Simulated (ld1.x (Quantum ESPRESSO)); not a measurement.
**Scattering properties, PAW potential for neptunium**

```json
{"Element": "neptunium (Np)", "Generator": "ld1.x (Quantum ESPRESSO) 7.5", "Type": "PAW", "Functional": "PW91", "Relativity": "scalar-relativistic", "Frozen core": "[Rn]", "Valence charge": "7", "Reference configuration": "5f4 6d1 7s0 7p0 (charge +2)", "Partial waves": "7s (bound, empty): rcut 2.05, rcutus 2.60 bohr; 7s channel at 1.15 Ry: rcut 2.05, rcutus 2.60 bohr; 7p (bound, empty): rcut 3.00, rcutus 3.50 bohr; 7p channel at 3.3 Ry: rcut 3.00, rcutus 3.50 bohr; 6d (bound): rcut 3.60, rcutus 3.85 bohr; 6d channel at -0.7 Ry: rcut 3.60, rcutus 3.85 bohr; 5f (bound): rcut 1.65, rcutus 1.80 bohr; 5f channel at 0.05 Ry: rcut 1.65, rcutus 1.80 bohr", "Local potential": "all-electron potential smoothed inside 3.40 bohr (lloc = -1)", "Core correction": "a·sin(br)/r model core, default radius (ld1.x builds one for every PAW set, though the input has nlcc=.false.)", "Augmentation charge": "PSQ, inside the norm-conserving radii"}
```

The phase is arctan(r·u′/u) with u = r·R(r), unwrapped; energies in Ry, scanned from -3 to 5 Ry. A pole is an energy at which the radial function vanishes at the test radius. The pseudo phase is shifted by a multiple of π to meet the all-electron one at the reference energy, and phase errors are pseudo minus all-electron; the curves can meet again beyond the range given. Levels narrower than the energy grid can be missing from the lists of poles.

```json
{"channel": "s", "radius (bohr)": "4.21", "reference energy (Ry)": "-1.12", "poles, all-electron": "-0.61, 2.92", "poles, pseudo": "-0.61, 2.97", "unbroken range about the reference energy with phases within 0.05 rad": "below 4.6", "phase error 1 Ry above the reference energy (rad)": "+0.001"}
{"channel": "p", "radius (bohr)": "4.21", "reference energy (Ry)": "-0.76", "poles, all-electron": "-2.73, 0.29, 4.16", "poles, pseudo": "0.23, 2.31, 4.09", "unbroken range about the reference energy with phases within 0.05 rad": "-2.7 to 1.3", "phase error 1 Ry above the reference energy (rad)": "-0.013"}
{"channel": "d", "radius (bohr)": "4.21", "reference energy (Ry)": "-1.06", "poles, all-electron": "-0.89, 1.77", "poles, pseudo": "-0.89, 1.05, 4.86", "unbroken range about the reference energy with phases within 0.05 rad": "below 0.0", "phase error 1 Ry above the reference energy (rad)": "-0.040"}
{"channel": "f", "radius (bohr)": "4.21", "reference energy (Ry)": "-1.29", "poles, all-electron": "-1.28, 0.90, 4.04", "poles, pseudo": "-1.28, 0.90, 4.23", "unbroken range about the reference energy with phases within 0.05 rad": "not even at the reference energy", "phase error 1 Ry above the reference energy (rad)": "-0.001"}
```

The ghost test of this file was not conclusive. Its overlap operator is not positive definite in a basis up to 400 Ry (lowest eigenvalue s -0.02), so the file is unfit for use: the generalised eigenproblem breaks down once the basis is large enough, and its test numbers describe a broken file.

Phases in the p channel:

| E (Ry) | all-electron | pseudo |
| --- | --- | --- |
| -3.00 | 1.384 | -1.743 |
| -2.52 | -1.749 | -1.769 |
| -2.04 | -1.803 | -1.812 |
| -1.56 | -1.891 | -1.898 |
| -1.08 | -2.181 | -2.188 |
| -0.60 | -3.998 | -4.006 |
| -0.12 | -4.589 | -4.599 |
| 0.36 | -4.727 | -4.741 |
| 0.84 | -4.816 | -4.839 |
| 1.32 | -4.935 | -4.990 |
| 1.80 | -5.346 | -5.698 |
| 2.28 | -7.285 | -7.617 |
| 2.76 | -7.668 | -10.813 |
| 3.24 | -7.768 | -10.910 |
| 3.72 | -7.820 | -10.963 |
| 4.20 | -7.856 | -11.005 |
| 4.68 | -7.889 | -11.057 |

Run time: the run behind this took 1.5 s of wall time on one thread (processor not recorded).
